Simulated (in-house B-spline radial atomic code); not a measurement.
Inner levels of nobelium as electrons are removed. A shift is the extra binding of the orbital against the neutral atom ([Rn] 5f14 7s2). Computed with an all-electron radial atomic-structure program (B-spline basis): non-relativistic Hartree-Fock, average of the configuration, point nuclei.

This level leaves out relativity, spin-orbit splitting included, which matters for heavy ions.

```tsv
ion	configuration	shift of 1s (eV)	shift of 2s (eV)	shift of 3d (eV)	radius of 1s (bohr)	radius of 2s (bohr)	radius of 3d (bohr)	Σ<r²> (bohr²)	change of density at nucleus (bohr⁻³)
No60+	[Kr] 4d6	3373.15	3363.28	3271.82	0.014814	0.061692	0.1224	1.6543	418.11
No61+	[Kr] 4d5	?	?	?	?	?	?	?	?
No62+	[Kr] 4d4	?	?	?	?	?	?	?	?
No63+	[Kr] 4d3	3732.26	3709.96	3589.63	0.014814	0.061664	0.122	1.3722	772.07
No64+	[Kr] 4d2	3854.26	3827.6	3697.27	0.014814	0.061654	0.12186	1.2815	893.32
No65+	[Kr] 4d1	3977.41	3946.26	3805.75	0.014814	0.061643	0.12172	1.1922	1016.23
No66+	[Ar] 3d10 4s2 4p6	4101.71	4065.96	3915.09	0.014814	0.061633	0.12158	1.1046	1140.74
No67+	[Ar] 3d10 4s2 4p5	4227.26	4180.56	4020.32	0.014814	0.061621	0.12145	1.0108	1271.17
No68+	[Ar] 3d10 4s2 4p4	4353.78	4295.94	4126.2	0.014814	0.061609	0.12133	0.91829	1403.03
```

Task: Fill in the row of No61+.

Result: shift of 1s (eV): 3491.7; shift of 2s (eV): 3477.8; shift of 3d (eV): 3376.9; radius of 1s (bohr): 0.014814; radius of 2s (bohr): 0.061683; radius of 3d (bohr): 0.12227; Σ<r²> (bohr²): 1.5586; change of density at nucleus (bohr⁻³): 534.48.

Task: Fill in the row of No62+.

Result: shift of 1s (eV): 3611.41; shift of 2s (eV): 3593.36; shift of 3d (eV): 3482.84; radius of 1s (bohr): 0.014814; radius of 2s (bohr): 0.061673; radius of 3d (bohr): 0.12213; Σ<r²> (bohr²): 1.4646; change of density at nucleus (bohr⁻³): 652.45.

Timing: 10 timed runs behind this took 0.06 to 0.11 s of wall time each (median 0.07 s), on one thread (processor not recorded).
